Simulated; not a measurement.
**Abstraction of H: C2H2F2Si + C2H3O2 → C2HF2Si + C2H4O2**

Gas-phase species: C2H2F2Si `C#C[SiH](F)F`, singlet; C2H3O2 `[CH2]C(=O)O`, doublet; C2HF2Si `C#C[Si](F)F`, doublet; C2H4O2 (acetic acid) `CC(=O)O`, singlet. A radical takes H: the energy is the difference in strength between the Si–H bond broken and the C–H bond made.

Shapes, held fixed at every level: PBE0-D4/def2-TZVP. Flexible molecules stand in one conformer, not always the lowest. Programs: an electronic-structure code. The zero-point and thermal change to 298 K, harmonic and unscaled (PBE0-D4/def2-TZVP), is +11.3 kJ/mol.

```csv
level,kind,ΔH(298 K) (kJ/mol),less CCSD(T)/CBS estimate
MP2/def2-SVP,perturbation theory,-13.2,-13.8
HF/def2-TZVPP,Hartree–Fock,+24.8,+24.2
r2SCAN-D4/def2-TZVPP,meta-GGA,-1.2,-1.8
B3LYP-D4/def2-TZVPP,global hybrid,+0.3,-0.3
r2SCAN0-D4/def2-TZVPP,global hybrid,+1.8,+1.2
wB97M-V/def2-TZVPP,range-separated hybrid,+3.4,+2.8
CCSD(T)/CBS estimate,coupled cluster or CI,+0.6,0.0
```

The highest level, CCSD(T)/CBS estimate, gives ΔH(298 K) = +0.6 kJ/mol; the levels span -13.2 to +24.8. That is about zero within the method's error. They disagree on the sign: 5 of 7 are positive. The column of differences is taken from that level and isn't an error. No measured value is set beside it here. Spin contamination: C2H3O2 (⟨S²⟩ up to 0.80). Open shells run unrestricted. The CBS estimate extrapolates MP2 from def2-TZVPP and def2-QZVPP and adds CCSD(T) − MP2 in the triple-zeta set, cores frozen.

Time and hardware: 32 timed runs behind this (inputs of 6 to 8 atoms) took 1.3 s to 2.9 min of wall time each (median 7.8 s), on 2 to 4 threads of Arm Neoverse V1 (where recorded). Of these: B3LYP-D4/def2-TZVPP single point (4 runs), 1.5 to 4 s each; CCSD(T)/def2-TZVPP single point (4 runs), 15 s to 2.4 min each. The times give a sense of scale, and aren't a controlled comparison. Some hosts were shared, so the times are rough. The program was a development build.
